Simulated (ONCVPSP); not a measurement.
## V: ONCV pseudisation with PBE, scalar-relativistic reference atom.

V (Z = 23), optimised norm-conserving Vanderbilt (ONCV), made with ONCVPSP 4.0.1 (PBE, scalar-relativistic). Core [Ar], reference 3d3 4s2. Waves: 4s: rc 2.00 bohr, ncon 4, nbas 9, qcut 3.2 1/bohr, 3 projectors, debl 0.4 Ha; p scattering state at 0.35 Ha: rc 2.05 bohr, ncon 4, nbas 7, qcut 3.8 1/bohr, 2 projectors, debl 1.6 Ha; 3d: rc 1.80 bohr, ncon 3, nbas 8, qcut 9.8 1/bohr, 3 projectors, debl 3.3 Ha. Local part: polynomial inside 1.40 bohr (lpopt 5, dvloc0 0 Ha). Core correction: polynomial model core, fcfact 0.25.

All-electron outer shells of the reference configuration (PBE, scalar-relativistic, ld1.x):

```tsv
shell	level (eV)	outermost node (bohr)	outermost maximum (bohr)
3p	-44.04	0.35	0.84
3d	-5.16	–	0.90
4s	-4.70	1.17	2.76
```

Problem. Does the generator finish with these settings?

Solution. No. ONCVPSP 4.0.1 stopped with "optimize: ERROR ps0norm > uunorm, code will stop": the continuity conditions at rc already need more norm inside rc than the all-electron wave has, so norm conservation cannot be met. It happened in the s channel.

The ONCVPSP run behind this lasted 0.48 s of wall time on one thread (processor not recorded).
